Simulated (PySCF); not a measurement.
C$_{7}$H$_{7}$O (SMILES Cc1ccc([O])cc1), doublet (typed; the unrestricted solution is spin-contaminated), at a GFN2-xTB geometry. Base run: HF/6-31G in PySCF.

Here is a job for PySCF.
```python
from pyscf import gto, scf

mol = gto.M(
    atom='''
C    -2.774855   -0.313972   -0.097954
C    -1.297923   -0.138731   -0.036229
C    -0.455407   -1.262716    0.023569
C     0.900400   -1.132818    0.065969
C     1.538052    0.171230    0.051171
O     2.766987    0.306144    0.089950
C     0.635463    1.305806   -0.013121
C    -0.717776    1.139315   -0.054411
H    -3.103074   -1.072292    0.611357
H    -3.064676   -0.655148   -1.093716
H    -3.293680    0.619017    0.106761
H    -0.905899   -2.246078    0.036471
H     1.547925   -1.995488    0.113001
H     1.082270    2.288580   -0.025852
H    -1.366485    2.003572   -0.101598
''',
    basis='6-31g',
    charge=0,
    spin=1,
    verbose=4,
)

mf = scf.UHF(mol)
mf.kernel()
mf.analyze()
```

Variants of this job, named by their change:

```
change                                                           ΔE vs base (kcal/mol)  <S^2>  SCF cycles        outcome
---------------------------------------------------------------  ---------------------  -----  ----------  -------------
base                                                                             0.000  1.354          16      converged
charge = 1; multiplicity = 1                                                     194.1  0.000          12      converged
charge = -1; multiplicity = 1                                                     7.20  0.000          11      converged
reference = restricted open-shell                                                24.47  0.750          27      converged
charge = 0; multiplicity = 4                                                      93.4  4.057          19      converged
charge = 2; multiplicity = 2                                                     526.3  0.942          22      converged
charge = 1; multiplicity = 3                                                     204.7  2.188          22      converged
charge = 1; multiplicity = 3; reference = restricted open-shell                  223.1  2.000          18      converged
charge = 0; multiplicity = 6                                                         -      -          50  not converged
```

Open shells are given as the SCF converged; they aren't shown to be the lowest states, and a large step between rows can be another state.

All states are at the same geometry, so the differences are vertical. Another spin state of an ion may lie lower. Anions depend strongly on diffuse functions, and one that lies above the neutral species isn't bound at this level. A row whose <S^2> is well above S(S+1) is a mixture of spin states.
